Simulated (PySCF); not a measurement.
# The chalcogenides of carbon, CO₂ to CSe₂

Level: r2SCAN in the def2-TZVP basis family, all electrons, no relativity, computed in PySCF with density fitting; open shells unrestricted.

Each entry is the lowest minimum that a search over a few typed start shapes (and spin states, where more than one is plausible) found, or that minimum re-optimised at the stated level; isomers with ligand–ligand bonds, or fragments after loss of a ligand pair, can lie lower.

```tsv
molecule	2S+1	point group	mean bond to C (Å)	atomisation (kJ/mol)	highest ω (cm⁻¹)	lowest ω (cm⁻¹)	polar-tensor charge of C
CO₂	1	D∞h	1.162	1653	2421	670	1.09
CS₂	?	?	?	?	?	?	?
CSe₂	1	D∞h	1.693	1019	1353	324	0.58
```

Fill in the row of CS₂.

2S+1: 1; point group: D∞h; mean bond to C (Å): 1.553; atomisation (kJ/mol): 1209; highest ω (cm⁻¹): 1591; lowest ω (cm⁻¹): 411; polar-tensor charge of C: 0.70.

The bond lengthens at every step; the largest change, 0.391 Å, falls between CO₂ and CS₂ among the members listed.

Left out of the table are members whose search was unfinished or whose lowest solution was spin-contaminated, unstable, very soft or bonded differently.

Time and hardware: 3 timed runs behind this (inputs of 3 atoms) took 18 to 39 s of wall time each, on 2 to 4 threads of Arm Neoverse V1 or Intel Xeon Platinum 8375C (Ice Lake). The hosts were shared with other jobs.
